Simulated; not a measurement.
All-electron atom: Ts in [Rn] 5f14 6d10 7s2 7p5 (a chosen configuration; the ground configuration is not known).

Method: scalar-relativistic Kohn-Sham, MS2 meta-GGA, spin-polarised, spherical densities, finite nucleus; open shells are filled with parallel spins first (spin-orbit coupling, left out, can overturn this in heavy ions); meta-GGA in the generalised Kohn-Sham scheme; Fermi nuclear charge, rms radius 6.13 fm (estimated from 0.836 A^(1/3) + 0.57 fm); computed with a radial shooting solver on a logarithmic mesh with Libxc functionals.

Energy parts (eV):
part                       energy
total                 -1439167.82
kinetic                1989327.69
electron-nucleus      -3910821.15
Hartree                 502453.94
exchange-correlation    -20128.30

Orbitals (lengths in bohr, moments of r in powers of bohr):
1s up: occ. 1; eigenvalue (eV) -217382.1; <1/r> 211.8; <r> 0.008964; <r^2> 0.0001192; <r^4> 4.630e-08
1s down: occ. 1; eigenvalue (eV) -217382.1; <1/r> 211.8; <r> 0.008964; <r^2> 0.0001192; <r^4> 4.630e-08
2s up: occ. 1; eigenvalue (eV) -45317.11; <1/r> 49.93; <r> 0.03772; <r^2> 0.001722; <r^4> 5.437e-06
2s down: occ. 1; eigenvalue (eV) -45317.10; <1/r> 49.93; <r> 0.03772; <r^2> 0.001722; <r^4> 5.437e-06
2p up: occ. 3; eigenvalue (eV) -32838.68; <1/r> 33.38; <r> 0.03920; <r^2> 0.001900; <r^4> 7.364e-06
2p down: occ. 3; eigenvalue (eV) -32838.67; <1/r> 33.38; <r> 0.03920; <r^2> 0.001900; <r^4> 7.364e-06
3s up: occ. 1; eigenvalue (eV) -12294.25; <1/r> 17.50; <r> 0.09918; <r^2> 0.01133; <r^4> 0.0001963
3s down: occ. 1; eigenvalue (eV) -12294.24; <1/r> 17.50; <r> 0.09918; <r^2> 0.01133; <r^4> 0.0001963
3p up: occ. 3; eigenvalue (eV) -8985.695; <1/r> 13.09; <r> 0.1105; <r^2> 0.01422; <r^4> 0.0003174
3p down: occ. 3; eigenvalue (eV) -8985.686; <1/r> 13.09; <r> 0.1105; <r^2> 0.01422; <r^4> 0.0003174
3d up: occ. 5; eigenvalue (eV) -7165.377; <1/r> 11.66; <r> 0.1026; <r^2> 0.01229; <r^4> 0.0002615
3d down: occ. 5; eigenvalue (eV) -7165.369; <1/r> 11.66; <r> 0.1026; <r^2> 0.01229; <r^4> 0.0002614
4s up: occ. 1; eigenvalue (eV) -3606.888; <1/r> 7.600; <r> 0.2115; <r^2> 0.05055; <r^4> 0.003640
4s down: occ. 1; eigenvalue (eV) -3606.877; <1/r> 7.600; <r> 0.2115; <r^2> 0.05056; <r^4> 0.003640
4p up: occ. 3; eigenvalue (eV) -2538.940; <1/r> 5.989; <r> 0.2414; <r^2> 0.06619; <r^4> 0.006315
4p down: occ. 3; eigenvalue (eV) -2538.932; <1/r> 5.989; <r> 0.2414; <r^2> 0.06619; <r^4> 0.006315
4d up: occ. 5; eigenvalue (eV) -1846.696; <1/r> 5.324; <r> 0.2498; <r^2> 0.07168; <r^4> 0.007736
4d down: occ. 5; eigenvalue (eV) -1846.687; <1/r> 5.324; <r> 0.2498; <r^2> 0.07168; <r^4> 0.007736
4f up: occ. 7; eigenvalue (eV) -1229.861; <1/r> 4.943; <r> 0.2361; <r^2> 0.06410; <r^4> 0.006839
4f down: occ. 7; eigenvalue (eV) -1229.851; <1/r> 4.943; <r> 0.2361; <r^2> 0.06410; <r^4> 0.006839
5s up: occ. 1; eigenvalue (eV) -986.3415; <1/r> 3.610; <r> 0.4146; <r^2> 0.1922; <r^4> 0.05097
5s down: occ. 1; eigenvalue (eV) -986.3353; <1/r> 3.609; <r> 0.4146; <r^2> 0.1922; <r^4> 0.05098
5p up: occ. 3; eigenvalue (eV) -628.2500; <1/r> 2.888; <r> 0.4852; <r^2> 0.2639; <r^4> 0.09731
5p down: occ. 3; eigenvalue (eV) -628.2530; <1/r> 2.888; <r> 0.4852; <r^2> 0.2639; <r^4> 0.09731
5d up: occ. 5; eigenvalue (eV) -371.5569; <1/r> 2.477; <r> 0.5437; <r^2> 0.3342; <r^4> 0.1616
5d down: occ. 5; eigenvalue (eV) -371.5524; <1/r> 2.477; <r> 0.5437; <r^2> 0.3342; <r^4> 0.1616
5f up: occ. 7; eigenvalue (eV) -140.2418; <1/r> 2.066; <r> 0.6251; <r^2> 0.4507; <r^4> 0.3245
5f down: occ. 7; eigenvalue (eV) -140.2207; <1/r> 2.067; <r> 0.6251; <r^2> 0.4507; <r^4> 0.3245
6s up: occ. 1; eigenvalue (eV) -205.6080; <1/r> 1.691; <r> 0.8227; <r^2> 0.7526; <r^4> 0.7829
6s down: occ. 1; eigenvalue (eV) -205.5752; <1/r> 1.690; <r> 0.8227; <r^2> 0.7528; <r^4> 0.7832
6p up: occ. 3; eigenvalue (eV) -103.1385; <1/r> 1.294; <r> 1.025; <r^2> 1.172; <r^4> 1.945
6p down: occ. 3; eigenvalue (eV) -103.1212; <1/r> 1.294; <r> 1.025; <r^2> 1.172; <r^4> 1.942
6d up: occ. 5; eigenvalue (eV) -31.2700; <1/r> 0.9598; <r> 1.351; <r^2> 2.071; <r^4> 6.698
6d down: occ. 5; eigenvalue (eV) -31.1759; <1/r> 0.9619; <r> 1.347; <r^2> 2.058; <r^4> 6.574
7s up: occ. 1; eigenvalue (eV) -24.6849; <1/r> 0.6889; <r> 1.882; <r^2> 3.968; <r^4> 23.23
7s down: occ. 1; eigenvalue (eV) -24.2929; <1/r> 0.6941; <r> 1.869; <r^2> 3.910; <r^4> 22.48
7p up: occ. 3; eigenvalue (eV) -6.4994; <1/r> 0.4435; <r> 2.834; <r^2> 9.150; <r^4> 135.2
7p down: occ. 2; eigenvalue (eV) -5.8719; <1/r> 0.4412; <r> 2.860; <r^2> 9.366; <r^4> 144.5

The highest occupied level is 7p down at -5.872 eV. The density falls to 0.001 e/bohr^3 at r = 4.84 bohr. Summed over all electrons, <r^2> = 97.22 bohr^2, which gives a Langevin (diamagnetic) susceptibility term of -77 x 10^-6 cm^3/mol.

Timing: the run behind this took 0.31 s of wall time on one thread (processor not recorded).
